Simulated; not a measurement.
Species: Db3+. Configuration: [Rn] 5f14 6d2 (the NIST ground configuration). Calculated with a radial shooting solver on a logarithmic mesh with Libxc functionals: scalar-relativistic Kohn-Sham, PBEsol, spin-polarised, spherical densities, finite nucleus; open shells are filled with parallel spins first (spin-orbit coupling, left out, can overturn this in heavy ions); Fermi nuclear charge, rms radius 5.96 fm (estimated from 0.836 A^(1/3) + 0.57 fm).

Unscreened Slater integrals over Kohn-Sham orbitals (hartree). They are taken over the spin-up orbitals.

integral,value
"F0(6d,6d)",0.44000
"F2(6d,6d)",0.23671
"F4(6d,6d)",0.15847
"F0(6d,5f)",0.54653
"F2(6d,5f)",0.16381
"F4(6d,5f)",0.082594
"G1(6d,5f)",0.071164
"G3(6d,5f)",0.058075
"G5(6d,5f)",0.045121
"F0(6d,6p)",0.50840
"F2(6d,6p)",0.24539
"G1(6d,6p)",0.27040
"G3(6d,6p)",0.16996
"F0(6d,6s)",0.53330
"G2(6d,6s)",0.12376
"F0(5f,5f)",1.0105
"F2(5f,5f)",0.50600
"F4(5f,5f)",0.33297
"F6(5f,5f)",0.24561
"F0(5f,6p)",0.74493
"F2(5f,6p)",0.31005
"G2(5f,6p)",0.17637
"G4(5f,6p)",0.13420
"F0(5f,6s)",0.87941
"G3(5f,6s)",0.25338
"F0(6p,6p)",0.64227
"F2(6p,6p)",0.35213
"F0(6p,6s)",0.70732
"G1(6p,6s)",0.42344
"F0(6s,6s)",0.80916

Derived for the open shells (J is the average intra-shell exchange parameter used in DFT+U). 6d: Racah B = F2/49 - 5 F4/441 = 0.003034 hartree, C = 35 F4/441 = 0.01258 hartree, C/B = 4.15, F4/F2 = 0.669, J = (F2 + F4)/14 = 0.02823 hartree.

Run time: the calculation behind this took 0.35 s on one thread (processor not recorded).
